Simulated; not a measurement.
Values are calculated unless marked as measured or tabulated.
All-electron atom: the americium ion Am38+ in [Ar] 3d10 4s2 4p5.5 4d10 4f11.5 (fractional occupations, a model configuration).

Level of theory: scalar-relativistic Kohn-Sham, r2SCAN, spin-polarised, spherical densities, finite nucleus; open shells are filled with parallel spins first (spin-orbit coupling, left out, can overturn this in heavy ions); meta-GGA in the generalised Kohn-Sham scheme; Fermi nuclear charge, rms radius 5.9048 fm (a radial shooting solver on a logarithmic mesh with Libxc functionals).

Energy parts (eV):
total: -805052.17
kinetic: 962084.22
electron-nucleus: -1970895.31
Hartree: 215898.99
exchange-correlation: -12140.07

Orbitals (lengths in bohr, moments of r in powers of bohr):
| orbital | occ. | eigenvalue (eV) | <r> |
|---|---|---|---|
| 1s up | 1 | -126922.3 | 0.01301 |
| 1s down | 1 | -126921.4 | 0.01301 |
| 2s up | 1 | -25166.08 | 0.05456 |
| 2s down | 1 | -25165.77 | 0.05456 |
| 2p up | 3 | -20920.35 | 0.05129 |
| 2p down | 3 | -20919.68 | 0.05129 |
| 3s up | 1 | -7419.132 | 0.1405 |
| 3s down | 1 | -7413.943 | 0.1404 |
| 3p up | 3 | -6243.334 | 0.1453 |
| 3p down | 3 | -6237.746 | 0.1452 |
| 3d up | 5 | -5273.284 | 0.1324 |
| 3d down | 5 | -5268.859 | 0.1323 |
| 4s up | 1 | -2849.477 | 0.2980 |
| 4s down | 1 | -2841.147 | 0.2983 |
| 4p up | 3 | -2453.266 | 0.3190 |
| 4p down | 2.5 | -2445.573 | 0.3193 |
| 4d up | 5 | -2075.552 | 0.3253 |
| 4d down | 5 | -2067.932 | 0.3258 |
| 4f up | 7 | -1694.388 | 0.3091 |
| 4f down | 4.5 | -1685.894 | 0.3096 |

The highest occupied level is 4f down at -1685.9 eV. The electron density at the nucleus is 8.732e+06 e/bohr^3 (large components only). The density falls to 0.001 e/bohr^3 at r = 1.01 bohr. Spin moment in Bohr magnetons: 3. Summed over all electrons, <r^2> = 3.732 bohr^2, which gives a Langevin (diamagnetic) susceptibility term of -2.96 x 10^-6 cm^3/mol. The spin density at the nucleus is -31.5 e/bohr^3 (1s -36.4, 2s 10.8, 3s -123.4, 4s 117.5).

The calculation behind this took 0.19 s of wall time on one thread (processor not recorded).
